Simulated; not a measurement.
Results of a calculation; reference values are marked as such.
All-electron atom: neutral neptunium in [Rn] 5f4 6d1 7s2.

Code: a radial shooting solver on a logarithmic mesh with Libxc functionals. Model: Dirac Kohn-Sham, RPBE, spin-unpolarised, spherical densities, finite nucleus; open shells fill j = l - 1/2 first; Fermi nuclear charge, rms radius 5.7436 fm.

Energy parts (hartree):
part                       energy
total                 -28860.8217
kinetic                35499.2182
electron-nucleus      -74620.0971
Hartree                10748.8922
exchange-correlation    -488.8350

Orbitals (lengths in bohr, moments of r in powers of bohr; <r^-3> diverges for s and p1/2; r(max) is where P^2 peaks; r(90%) holds 90 % of the orbital's charge):
orbital  occ.  eigenvalue (hartree)      <r>  r(90%)    r(max)  <r^-3>  small-component weight
1s1/2       2             -4363.538  0.01344  0.0249  0.007972       -                1.31e-01
2s1/2       2             -818.3740  0.05562  0.0881   0.04777       -                3.08e-02
2p1/2       2             -790.2414  0.04494  0.0762   0.03397       -                3.10e-02
2p3/2       4             -641.8349  0.05531  0.0899   0.04303   36750                2.61e-02
3s1/2       2             -207.3357   0.1448   0.214    0.1349       -                1.06e-02
3p1/2       2             -194.3499   0.1359   0.206    0.1247       -                1.06e-02
3p3/2       4             -160.0595   0.1545   0.232    0.1427    9158                9.13e-03
3d3/2       4             -139.2700   0.1332   0.207    0.1097    1632                9.02e-03
3d5/2       6             -132.3518   0.1387   0.214    0.1144    1248                8.66e-03
4s1/2       2             -53.18334   0.3146   0.451    0.3001       -                3.86e-03
4p1/2       2             -47.27496   0.3126   0.453    0.2958       -                3.76e-03
4p3/2       4             -38.28714   0.3493   0.504    0.3305    2430                3.21e-03
4d3/2       4             -28.82119   0.3456   0.512    0.3181   407.0                3.00e-03
4d5/2       6             -27.17282   0.3565   0.527    0.3280   302.8                2.86e-03
4f5/2       6             -14.72831   0.3448   0.534    0.2784   75.20                2.52e-03
4f7/2       8             -14.29472   0.3502   0.542    0.2828   70.28                2.47e-03
5s1/2       2             -11.87600   0.6540   0.923    0.6221       -                1.25e-03
5p1/2       2              -9.55870   0.6793   0.967    0.6393       -                1.16e-03
5p3/2       4              -7.40686   0.7583    1.08    0.7111   579.5                9.65e-04
5d3/2       4              -3.99779   0.8469    1.23    0.7665   80.54                7.70e-04
5d5/2       6              -3.67746   0.8748    1.27    0.7900   59.06                7.28e-04
5f5/2       4              -0.15772    1.402    2.29     1.012   6.454                3.24e-04
5f7/2       0              -0.12273    1.455    2.39     1.032   5.816                3.07e-04
6s1/2       2              -1.80799    1.443    2.05     1.322       -                3.05e-04
6p1/2       2              -1.13537    1.613    2.32     1.441       -                2.43e-04
6p3/2       4              -0.78581    1.857    2.69     1.637   89.49                1.83e-04
6d3/2       1              -0.08896    3.162    5.05     2.295   4.931                6.40e-05
6d5/2       0              -0.07051    3.423    5.53     2.433   3.245                5.46e-05
7s1/2       2              -0.15308    4.048    5.96     3.453       -                3.59e-05

The highest occupied level is 6d3/2 at -2.421 eV. The configuration is held as typed, so some empty levels lie below it. The density falls to 0.001 e/bohr^3 at r = 5.32 bohr. For comparison, the ionisation energy in NIST's Atomic Spectra Database is 6.266 eV (measured). In exact Kohn-Sham theory the highest level is minus the ionisation energy, but local and semilocal functionals leave it too shallow, through self-interaction and a potential that decays too fast; potentials with the right tail come closer.

Run on one thread of a shared host, so times are rough (Arm Neoverse N1): 0.28 s of CPU time, 0.28 s wall, 15 iterations on 2440 mesh points.

Beside tabulated values, note that spin-unpolarised runs miss the spin-polarisation part of the exchange energy of open shells.
